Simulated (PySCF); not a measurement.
## J couplings in B(py)H3

Bonds: B1-N2 1.600 Å, N2-C3 1.340 Å, N2-C7 1.340 Å, C3-C4 1.388 Å, C4-C5 1.392 Å, C5-C6 1.393 Å, C6-C7 1.387 Å. B1 carries H13, H14, H15; C3 carries H8; C4 carries H9; C5 carries H10; C6 carries H11; C7 carries H12.

Indirect spin–spin couplings were computed at B3LYP/pcJ-1 (spin–dipole term only in couplings to heteroatoms) (PySCF 2.14.0 with density-fitted response routines) on a PBE0-D3(BJ)/def2-SVP structure, for the isolated molecule, without vibrational or relativistic corrections. Couplings are averaged over pairs made equivalent by symmetry, fast rotation or ring inversion, so a value needn't be that of the named pair in this geometry, while other rotamers aren't included; one pair stands for each set, and the list holds a selection of those of at least 1.5 Hz over up to four bonds.

Isotopes: 13C, 1H, 11B, 15N.

| pair | bonds | J (Hz) |
| --- | --- | --- |
| B1, N2 | 1 | -6.6 |
| B1, H13 | 1 | 110.7 |
| N2, C3 | 1 | -10.8 |
| C3, C4 | 1 | 63.3 |
| C3, H8 | 1 | 196.3 |
| C4, C5 | 1 | ? |
| C4, H9 | 1 | ? |
| C5, H10 | 1 | ? |
| B1, C3 | 2 | ? |
| N2, C4 | 2 | 2.4 |
| N2, H8 | 2 | -4.5 |
| C3, C5 | 2 | ? |
| C3, C7 | 2 | ? |
| C3, H9 | 2 | 4.9 |
| C4, H8 | 2 | 6.9 |
| H13, H14 | 2 | -13.4 |
| B1, C4 | 3 | ? |
| B1, H8 | 3 | 2.7 |
| N2, C5 | 3 | -5.0 |
| C3, C6 | 3 | 8.7 |
| C3, H10 | 3 | 7.6 |
| C3, H12 | 3 | 7.7 |
| C3, H13 | 3 | ? |
| C4, H11 | 3 | 7.8 |
| C5, H8 | 3 | 7.3 |
| H9, H10 | 3 | 8.5 |

**Question.** Estimate the withheld couplings, with signs.

**Answer.** 
- 1J(C4,C5) = 59.5 Hz (bond length 1.392 Å)
- 1J(C4,H9) = 175.7 Hz (bond length 1.091 Å)
- 1J(C5,H10) = 173.0 Hz (bond length 1.092 Å)
- 2J(B1,C3) = 2.0 Hz (angle at N2 120°)
- 2J(C3,C5) = -2.2 Hz (angle at C4 119°)
- 2J(C3,C7) = -2.1 Hz (angle at N2 119°)
- 3J(B1,C4) = 1.6 Hz (dihedral angle 177°)
- 3J(C3,H13) = 7.1 Hz (mean over equivalent pairs that range from 4.1 to 9.5 Hz in this conformer)

The B3LYP/pcJ-1 indirect spin-spin coupling run behind this (15 atoms in its input) took 2.1 min of wall time on one thread of AMD EPYC, with a peak memory of 1.1 GiB. The host was shared with other jobs.
